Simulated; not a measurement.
## Nudged elastic band run: BBrFH$_{3}$

Input file:

```yaml
crystal:
  periodic: [false, false, false]
  atoms:
    - { symbol: B, position_ang: [-0.008345, 0.313797, -0.077704] }
    - { symbol: F, position_ang: [-0.015054, 0.654005, 1.205024] }
    - { symbol: H, position_ang: [1.060226, 0.236688, -0.631469] }
    - { symbol: H, position_ang: [-1.073275, 0.164696, -0.623693] }
    - { symbol: Br, position_ang: [0.10041, -2.737603, 0.940508] }
    - { symbol: H, position_ang: [0.080738, -1.914783, 2.109634] }
basis:
  gaussian: { orbitals: def2-SVP }
hamiltonian:
  xc: b3lyp
  dispersion: d4
neb:
  order_check: false
  images: 5
  f_tol: 0.05
  max_iterations: 60
  final_atoms:
    - { symbol: B, position_ang: [0.01658862, -0.41448236, -0.15618024] }
    - { symbol: F, position_ang: [0.0069141, 0.13425976, 1.7275488] }
    - { symbol: H, position_ang: [1.05798311, 0.0845804, -0.47044381] }
    - { symbol: H, position_ang: [-1.05933955, 0.01224717, -0.46051388] }
    - { symbol: Br, position_ang: [0.08463845, -2.35518273, 0.21548427] }
    - { symbol: H, position_ang: [0.03791527, -0.74462224, 2.06640485] }
  initial_path:
    images:
      - { positions_ang: [[-0.008345, 0.313797, -0.077704], [-0.015054, 0.654005, 1.205024], [1.060226, 0.236688, -0.631469], [-1.073275, 0.164696, -0.623693], [0.10041, -2.737603, 0.940508], [0.080738, -1.914783, 2.109634]] }
      - { positions_ang: [[-0.0061442, 0.21049822, -0.05029991], [-0.01052628, 0.43273759, 1.36150003], [1.04970261, 0.16176366, -0.61785056], [-1.05962821, 0.11167972, -0.61257191], [0.10124703, -2.56515851, 0.86839603], [0.07004905, -1.63472068, 1.97312632]] }
      - { positions_ang: [[-0.00394339, 0.10719945, -0.02289581], [-0.00599857, 0.21147018, 1.51797605], [1.03917922, 0.08683931, -0.60423211], [-1.04598142, 0.05866343, -0.60145081], [0.10208407, -2.39271402, 0.79628405], [0.05936009, -1.35465835, 1.83661863]] }
      - { positions_ang: [[-0.00174259, 0.00390067, 0.00450828], [-0.00147085, -0.00979724, 1.67445208], [1.02865582, 0.01191497, -0.59061367], [-1.03233463, 0.00564715, -0.59032972], [0.1029211, -2.22026952, 0.72417208], [0.04867114, -1.07459603, 1.70011095]] }
      - { positions_ang: [[0.00436782, -0.13556034, -0.04905456], [0.00132413, 0.03822176, 1.69215099], [1.03843159, 0.03613678, -0.55055705], [-1.04133627, 0.00784715, -0.54705777], [0.09682688, -2.26524059, 0.55460948], [0.04508585, -0.96460477, 1.82220892]] }
      - { positions_ang: [[0.01047822, -0.27502135, -0.1026174], [0.00411911, 0.08624076, 1.70984989], [1.04820735, 0.06035859, -0.51050043], [-1.05033791, 0.01004716, -0.50378582], [0.09073267, -2.31021166, 0.38504687], [0.04150056, -0.8546135, 1.94430688]] }
      - { positions_ang: [[0.01658862, -0.41448236, -0.15618024], [0.0069141, 0.13425976, 1.7275488], [1.05798311, 0.0845804, -0.47044381], [-1.05933955, 0.01224717, -0.46051388], [0.08463845, -2.35518273, 0.21548427], [0.03791527, -0.74462224, 2.06640485]] }
```

Run as:

```bash
$ dft run input.yaml --threads 1 --pin off --max-ram 2048MiB --backend cpu --events-out ev --progress --plain --runs-dir out
```

Output, in part (warnings, iteration lines, the closing report on the highest movable image, with atoms numbered from 0):

```
NEB end point (image 0): max|allowed force component| = 1.755e-2 eV/Å (the criterion of neb.relax_end_points is 1.000e-2)
NEB end point (image 6): max|allowed force component| = 1.527e-2 eV/Å (the criterion of neb.relax_end_points is 1.000e-2)
NEB iter   1: max|band force component| = 5.313e0 eV/Å  barrier→ = 2.1372 eV  barrier← = 1.4299 eV  Δτ_max = 0.1990 Å  (167 SCF iters)
NEB iter   2: max|band force component| = 2.936e0 eV/Å  barrier→ = 1.1791 eV  barrier← = 0.4717 eV  Δτ_max = 0.2000 Å  (147 SCF iters)
NEB iter   3: max|band force component| = 1.847e0 eV/Å  barrier→ = 1.1545 eV  barrier← = 0.4471 eV  Δτ_max = 0.1038 Å  (145 SCF iters)
NEB iter   4: max|band force component| = 1.582e0 eV/Å  barrier→ = 1.1371 eV  barrier← = 0.4298 eV  Δτ_max = 0.1010 Å  (137 SCF iters)
NEB iter   5: max|band force component| = 1.172e0 eV/Å  barrier→ = 1.0725 eV  barrier← = 0.3652 eV  Δτ_max = 0.0803 Å  (138 SCF iters)
NEB iter   6: max|band force component| = 5.501e-1 eV/Å  barrier→ = 0.9908 eV  barrier← = 0.2834 eV  Δτ_max = 0.0447 Å  (141 SCF iters)
NEB iter   7: max|band force component| = 3.130e-1 eV/Å  barrier→ = 0.9687 eV  barrier← = 0.2613 eV  CI = image 4  Δτ_max = 0.0214 Å  (143 SCF iters)
NEB iter   8: max|band force component| = 1.040e-1 eV/Å  barrier→ = 0.9697 eV  barrier← = 0.2624 eV  CI = image 4  Δτ_max = 0.0117 Å  (138 SCF iters)
NEB iter   9: max|band force component| = 5.665e-2 eV/Å  barrier→ = 0.9689 eV  barrier← = 0.2615 eV  CI = image 4  Δτ_max = 0.0126 Å  (133 SCF iters)
NEB iter  10: max|band force component| = 4.040e-2 eV/Å  barrier→ = 0.9688 eV  barrier← = 0.2614 eV  CI = image 4  Δτ_max = 0.0000 Å  (249 SCF iters)
Total energy: -73478.27524745 eV, -2700.2768099800 hartree
Atom 0 at     0.010316    -0.184741     0.030980 Å, force     0.009353     0.000030     0.018776 eV/Å
Atom 1 at     0.006032     0.149715     1.533895 Å, force    -0.002367    -0.010355    -0.007065 eV/Å
Atom 2 at     1.064457     0.086235    -0.465189 Å, force    -0.003610     0.002366    -0.008154 eV/Å
Atom 3 at    -1.062514     0.017194    -0.457343 Å, force    -0.003238     0.004895    -0.007117 eV/Å
Atom 4 at     0.081879    -2.330669     0.598437 Å, force     0.000451    -0.007728    -0.002508 eV/Å
Atom 5 at     0.044530    -1.020934     1.681520 Å, force    -0.000589     0.010793     0.006068 eV/Å
Dipole moment:     0.000974    -0.015901     0.145194 e Å
```

The run converged. A vibrational analysis at the climbing image gives one clearly imaginary mode, 891i cm⁻¹: a first-order saddle point. The orbitals stay closed-shell, which can raise the energy where a bond breaks towards radicals; this wasn't checked here.

Final band (atoms are numbered from 1 in the order of the input):

```
image  path coordinate (Å)  energy (eV)  B1–F2 (Å)  Br5–H6 (Å)  B1–Br5 (Å)
    0                 0.00         0.00       1.33        1.43        3.22
    1                 0.38         0.02       1.33        1.43        3.09
    2                 0.75         0.13       1.34        1.43        2.80
    3                 1.13         0.52       1.40        1.48        2.47
    4                 1.51         0.97       1.54        1.70        2.22
    5                 1.87         0.77       1.74        2.06        2.05
    6                 2.23         0.71       1.96        2.45        1.98
```

The run took 49 s on 1 thread of AMD EPYC 9R45 96-Core Processor (Zen 5), on a shared host, peak memory 0.2 GiB.
